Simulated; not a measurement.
Hs, configuration [Rn] 5f14 6d6 7s2.

Method: scalar-relativistic Kohn-Sham, r2SCAN, spin-polarised, spherical densities, finite nucleus; open shells are filled with parallel spins first (spin-orbit coupling, left out, can overturn this in heavy ions); meta-GGA in the generalised Kohn-Sham scheme; Fermi nuclear charge, rms radius 5.97 fm (estimated from 0.836 A^(1/3) + 0.57 fm); computed with a radial shooting solver on a logarithmic mesh with Libxc functionals.

Energy parts (eV):
total: -1157317.13
kinetic: 1486517.70
electron-nucleus: -3043919.18
Hartree: 417395.67
exchange-correlation: -17311.33

Orbitals (lengths in bohr, moments of r in powers of bohr; <r^-3> diverges for s and p1/2; r(max) is where P^2 peaks; r(90%) holds 90 % of the orbital's charge):
| orbital | occ. | eigenvalue (eV) | r(max) | <r^-3> | r(90%) | <r^4> |
|---|---|---|---|---|---|---|
| 1s down | 1 | -174301.0 | 0.005801 | - | 0.0199 | 7.846e-08 |
| 1s up | 1 | -174301.0 | 0.005801 | - | 0.0199 | 7.846e-08 |
| 2s up | 1 | -34895.60 | 0.03681 | - | 0.0696 | 9.792e-06 |
| 2s down | 1 | -34895.44 | 0.03681 | - | 0.0696 | 9.792e-06 |
| 2p up | 3 | -26883.03 | 0.03346 | 97510 | 0.0717 | 0.00001108 |
| 2p down | 3 | -26882.89 | 0.03346 | 97510 | 0.0717 | 0.00001108 |
| 3s up | 1 | -9269.578 | 0.1059 | - | 0.169 | 0.0003462 |
| 3s down | 1 | -9269.562 | 0.1059 | - | 0.169 | 0.0003462 |
| 3p up | 3 | -7114.334 | 0.1132 | 25300 | 0.185 | 0.0004874 |
| 3p down | 3 | -7114.313 | 0.1132 | 25300 | 0.185 | 0.0004874 |
| 3d up | 5 | -5697.782 | 0.09364 | 2336 | 0.175 | 0.0003900 |
| 3d down | 5 | -5697.697 | 0.09364 | 2336 | 0.175 | 0.0003900 |
| 4s up | 1 | -2596.237 | 0.2348 | - | 0.350 | 0.006515 |
| 4s down | 1 | -2596.143 | 0.2348 | - | 0.350 | 0.006515 |
| 4p up | 3 | -1896.255 | 0.2595 | 7230 | 0.391 | 0.01015 |
| 4p down | 3 | -1896.192 | 0.2595 | 7229 | 0.391 | 0.01014 |
| 4d up | 5 | -1354.179 | 0.2621 | 626.9 | 0.413 | 0.01239 |
| 4d down | 5 | -1354.088 | 0.2621 | 626.8 | 0.413 | 0.01239 |
| 4f up | 7 | -836.2320 | 0.2222 | 146.3 | 0.408 | 0.01165 |
| 4f down | 7 | -836.1345 | 0.2223 | 146.3 | 0.408 | 0.01165 |
| 5s up | 1 | -644.3740 | 0.4718 | - | 0.688 | 0.09917 |
| 5s down | 1 | -644.0664 | 0.4718 | - | 0.688 | 0.09925 |
| 5p up | 3 | -415.9753 | 0.5351 | 1971 | 0.794 | 0.1755 |
| 5p down | 3 | -415.7318 | 0.5352 | 1969 | 0.794 | 0.1757 |
| 5d up | 5 | -222.1138 | 0.5902 | 149.2 | 0.920 | 0.3129 |
| 5d down | 5 | -221.9203 | 0.5903 | 149.1 | 0.919 | 0.3121 |
| 6s up | 1 | -106.5779 | 0.9568 | - | 1.46 | 2.019 |
| 6s down | 1 | -105.6148 | 0.9541 | - | 1.45 | 1.942 |
| 6p up | 3 | -49.2068 | 1.165 | 343.7 | 1.88 | 5.452 |
| 6p down | 3 | -46.9381 | 1.156 | 358.8 | 1.85 | 5.162 |
| 5f up | 7 | -43.7245 | 0.6686 | 23.33 | 1.23 | 1.041 |
| 5f down | 7 | -43.2723 | 0.6683 | 23.52 | 1.22 | 0.9915 |
| 7s up | 1 | -8.8069 | 2.323 | - | 3.94 | 105.2 |
| 7s down | 1 | -6.7342 | 2.437 | - | 4.33 | 151.1 |
| 6d up | 5 | -6.4087 | 1.593 | 12.46 | 3.15 | 44.49 |
| 6d down | 1 | -3.5327 | 1.584 | 11.79 | 3.47 | 70.31 |

The highest occupied level is 6d down at -3.533 eV. Summed over all electrons, <r^2> = 82.61 bohr^2, which gives a Langevin (diamagnetic) susceptibility term of -65.4 x 10^-6 cm^3/mol. The spin density at the nucleus is 83.6 e/bohr^3 (1s 0.9, 2s -11.9, 3s 6.4, 4s 13.2, 5s 0.1, 6s -178.7, 7s 253.6).

Run time: the calculation behind this needed 0.35 s of wall time on one thread (processor not recorded).
